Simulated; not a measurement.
Rh2(CO)8 bridged (Rh₂C₈O₈). Charge 0, multiplicity 1. Geometry PBE-D4/def2-SVP; atoms count from 1.

```xyz
18

C    -1.672   -0.784   -2.101
C    -2.571    1.085   -0.156
C    -0.325    2.031   -2.109
C     0.956   -0.470   -1.130
C    -0.039   -0.672    2.715
C     2.657   -0.045    1.271
C     0.856   -2.547    0.773
C     0.082    1.353    0.758
O    -2.161   -1.548   -2.815
O    -3.588    1.419    0.275
O    -0.109    2.895   -2.842
O     1.667   -0.848   -1.989
O    -0.503   -0.719    3.770
O     3.752    0.207    1.534
O     0.916   -3.696    0.687
O     0.124    2.372    1.346
Rh   -0.855    0.564   -0.940
Rh    0.815   -0.598    0.955
```

In the def2 sets Rh takes a core potential; there is no spin–orbit coupling. Single mean-field runs in def2-TZVP are fitted with def2-universal-jkfit. The restricted singlet is unstable towards broken spin symmetry in Hartree–Fock (as tested in another run); at PBE0-D4/def2-TZVP this wasn't settled.

Question: Estimate the Mulliken populations from the PBE0/def2-TZVP orbitals of the program.

Answer: 
```tsv
atom	charge (e)	d electrons
C1	0.04	–
C2	0.04	–
C3	0.08	–
C4	0.06	–
C5	0.04	–
C6	0.08	–
C7	0.04	–
C8	0.06	–
O9	-0.06	–
O10	-0.06	–
O11	-0.06	–
O12	-0.15	–
O13	-0.06	–
O14	-0.06	–
O15	-0.06	–
O16	-0.15	–
Rh17	0.11	7.63
Rh18	0.11	7.63
```
Mulliken values depend strongly on the basis.

Question: And the Mayer bond orders between heavy atoms (over 0.3)?

Answer: C1–Rh17 0.91 (1.96 Å); C2–Rh17 0.91 (1.96 Å); C3–Rh17 0.93 (1.95 Å); C4–Rh17 0.70 (2.09 Å); C4–Rh18 0.70 (2.09 Å); C5–Rh18 0.91 (1.96 Å); C6–Rh18 0.93 (1.95 Å); C7–Rh18 0.91 (1.96 Å); C8–Rh17 0.70 (2.09 Å); C8–Rh18 0.70 (2.09 Å); C1–O9 2.31 (1.15 Å); C2–O10 2.31 (1.15 Å); C3–O11 2.31 (1.15 Å); C4–O12 2.15 (1.18 Å); C5–O13 2.31 (1.15 Å); C6–O14 2.31 (1.15 Å); C7–O15 2.31 (1.15 Å); C8–O16 2.15 (1.18 Å).
